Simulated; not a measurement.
Reactions of CH7BSn (`B[CH2][SnH3]`).

Isolated molecules relaxed with PBE0-D4/def2-TZVP; ΔE leaves out vibrations. CCSD(T)/CBS adds triple-zeta CCSD(T) − MP2 to the extrapolated MP2 energy (def2 sets, frozen cores). This one scheme is used for every species. Elements past krypton have def2 core potentials. For Ge, Sn outer-core shells are correlated without core-valence functions, which leaves a few kJ/mol of doubt a bond. Scalar relativity is left out up to krypton. One conformer a species, not always the lowest. Close contacts that the SMILES don't draw, and that count in the energies: O···B 1.68 Å in `BCO`.

Order these by ΔE at CCSD(T)/CBS, lowest first. (Best estimate.)
A. `B[CH2][SnH3]` + `O[SiH2][GeH2][F]` → `BO[SiH2][GeH2][F]` + `[CH3][SnH3]`
B. `B[CH2][SnH3]` + CH₃SH → `CS[CH2][SnH3]` + BH₃
C. `B[CH2][SnH3]` + H–F → `[F][SnH3]` + `BC`
D. `B[CH2][SnH3]` + `C[SiH2]O` → `C[SiH2][SnH3]` + `BCO`
E. `B[CH2][SnH3]` + `COCCO` → `BOCCO` + `C[CH2][SnH3]`
F. `B[CH2][SnH3]` + `NCF` → `FC[NH][SnH3]` + `BC`
G. `B[CH2][SnH3]` + `OCS` → `SC[O][SnH3]` + `BC`
H. `B[CH2][SnH3]` + `CC(Cl)Cl` → `B[CH2][SnH2][Cl]` + `CCCl`

H (-38.6 kcal/mol), E (-31.5 kcal/mol), A (-23.5 kcal/mol), C (-8.0 kcal/mol), G (-5.2 kcal/mol), F (+5.5 kcal/mol), B (+20.9 kcal/mol), D (+43.8 kcal/mol).

Largest T1 diagnostic: 0.014, for `[F][SnH3]`.

Wall-clock times of runs on species here: PBE0-D4/def2-TZVP vibrational analysis (15 runs), 1.2 s to 2.5 min each. They ran on 2 to 4 threads of various Arm Neoverse and Intel Xeon processors (where recorded). Some shared hosts; development build.
